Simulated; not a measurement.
Isolated molecules relaxed with PBE0-D4/def2-TZVP; ΔE leaves out vibrations. CBS: MP2 limit from def2 TZ/QZ plus the TZ coupled-cluster correction, frozen cores. DFT in def2-TZVPP. B3LYP here is the variant with VWN-RPA as its local correlation; programs differ in this. One conformer a species, not always the lowest.

`C=C[Si](N)(O)Cl` + `BBCl` → `C=C[Si](O)(Cl)Cl` + `BBN`  (redistribution)

`C=C[Si](N)(O)Cl`:

```xyz
12

C     0.858    1.649   -0.551
C    -0.366    1.140   -0.427
Si   -0.687   -0.572    0.189
N     0.693   -1.126    1.021
O    -1.072   -1.653   -0.980
Cl   -2.399   -0.500    1.333
H     1.031    2.655   -0.922
H     1.741    1.074   -0.286
H    -1.217    1.756   -0.711
H     0.748   -2.104    1.260
H     1.092   -0.558    1.752
H    -0.422   -1.763   -1.677
```

`BBCl`:

Z-matrix (Å, degrees):
```
B
B 1 1.654
H 1 1.198 2 121.6
H 1 1.198 2 121.7 3 179.5
Cl 2 1.753 1 117.9 3 -89.7
H 2 1.196 1 126.1 3 90.3
```

`C=C[Si](O)(Cl)Cl`:

```xyz
10

C    -0.898   -0.053    1.524
C    -0.817   -0.573    0.303
Si    0.454   -0.038   -0.905
O     1.368    1.110   -0.206
Cl    1.615   -1.621   -1.492
Cl   -0.421    0.683   -2.612
H    -1.654   -0.376    2.233
H    -0.211    0.716    1.862
H    -1.522   -1.343    0.000
H     2.088    1.495   -0.707
```

`BBN`:

Cartesian coordinates in Å:
```
B 0.788 -1.118 0.334
B 0.138 0.408 0.193
N -0.972 0.823 -0.535
H 0.482 -1.864 1.224
H 1.670 -1.506 -0.382
H 0.719 1.268 0.815
H -1.285 1.778 -0.554
H -1.541 0.210 -1.093
```

**Question.** Is it downhill or uphill in electronic energy at CCSD(T)/CBS, and by how much? (An estimate is asked.)

**Answer.** The program gave: Downhill: ΔE = -74.5 kJ/mol.

**Question.** What do these levels give: r2SCAN-D4, PBE0-D4, B3LYP-D4, PBE0, MP2/def2-TZVPP, MP2/def2-QZVPP? (An estimate is asked.)

**Answer.** Computed: r2SCAN-D4 -78.0, PBE0-D4 -80.2, B3LYP-D4 -78.9, PBE0 -80.4, MP2/def2-TZVPP -74.9, MP2/def2-QZVPP -75.9 kJ/mol.

Largest T1 diagnostic among the species: 0.013.

In def2-TZVPP, CCSD(T) changes the Hartree–Fock value by −3.0 kJ/mol (the triples alone add −0.6 kJ/mol) and MP2 changes it by −5.2 kJ/mol.

Wall times of runs on species here (6 to 12 atoms): PBE0-D4/def2-TZVPP single point (4 runs), 1.4 to 12 s each on 2 threads, plus one NVIDIA H100 GPU for 2 of the runs; r2SCAN-D4/def2-TZVPP single point (4 runs), 2.4 to 7 s each on 2 threads, plus one NVIDIA H100 GPU for 2 of the runs; CCSD(T)/def2-TZVPP single point (4 runs), 5.5 to 17 s each on 2 threads, plus one NVIDIA H100 GPU for 2 of the runs; PBE0-D4/def2-TZVP vibrational analysis (3 runs), 34 to 77 s each on 2 threads, plus one NVIDIA H100 GPU for one of the runs. They ran on AMD EPYC 7R13 or Arm Neoverse V1. The hosts and some GPUs were shared with other jobs. The program was a development build.
